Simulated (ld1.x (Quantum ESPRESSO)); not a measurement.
protactinium (Pa): one change to a TM potential, before and after

- Element: protactinium (Pa)
- Generator: ld1.x (Quantum ESPRESSO) 7.5
- Type: norm-conserving Troullier–Martins (Kleinman–Bylander form)
- Functional: LDA (PZ)
- Relativity: scalar-relativistic
- Frozen core: [Rn]
- Valence charge: 5
- Reference configuration: 5f2 6d1 7s0 7p0 (charge +2)
- Partial waves: 7s (bound, empty): rc 3.10 bohr; 7p (bound, empty): rc 3.75 bohr; 6d (bound): rc 2.70 bohr; 5f (bound): rc 1.65 bohr
- Local potential: all-electron potential smoothed inside 1.40 bohr (lloc = -1)
- Core correction: Bessel-smoothed model core inside 1.00 bohr

Change: reference 5f2 6d1 7s2 7p0.

Cutoffs: the cutoffs (Ry, on a coarse ladder) from which the occupation-weighted sum of valence levels, in a spherical-Bessel basis at the reference potential, stays within 10 and 1 mRy of its value at 400 Ry; they do not see the model core or the augmentation charge, which bear on the density cutoff. Errors are all-electron minus pseudo energies relative to the spin-unpolarised reference configuration.

Q: What does the change do?

A: The potential gets neither clearly harder nor softer (90 Ry and 100 Ry → 90 Ry and 100 Ry); both files keep a bound ghost (p, s); the number of tests that count goes from 8 to 9; the range in which the p phases agree narrows (upper end 1.7 → 0.2).

```csv
quantity,base,changed
"cutoff, loose",90 Ry,90 Ry
"cutoff, tight",100 Ry,100 Ry
bound ghosts,"s, p","s, p"
"tests counted (converged, no solver errors)",8 of 9,9 of 9
s: phases at 4.04 bohr within 0.05 rad from the reference energy up to (Ry; the scan ends near 5),0.3,1.1
p: phases at 4.04 bohr within 0.05 rad from the reference energy up to (Ry; the scan ends near 5),1.7,0.2
d: phases at 4.04 bohr within 0.05 rad from the reference energy up to (Ry; the scan ends near 5),-0.1,0.8
f: phases at 4.04 bohr within 0.05 rad from the reference energy up to (Ry; the scan ends near 5),2.5,3.4
```

Base: Tests not counted: 5f2 6d0 7s2 7p1 (solver errors, printed error +491 meV). These tests converged, but a pseudo level misses the all-electron one widely, so the file describes the atom poorly there or has found another state: 5f1 6d2 7s2 7p0: 5f by 1.1 eV. A true bound ghost makes a file unfit for plane-wave use even where its test errors are small: the radial tests pick states by their node count and pass the ghost by.

Of two timed runs behind this, the shorter took 3.9 s of wall time and the longer 5.3 s, on one thread (processor not recorded).
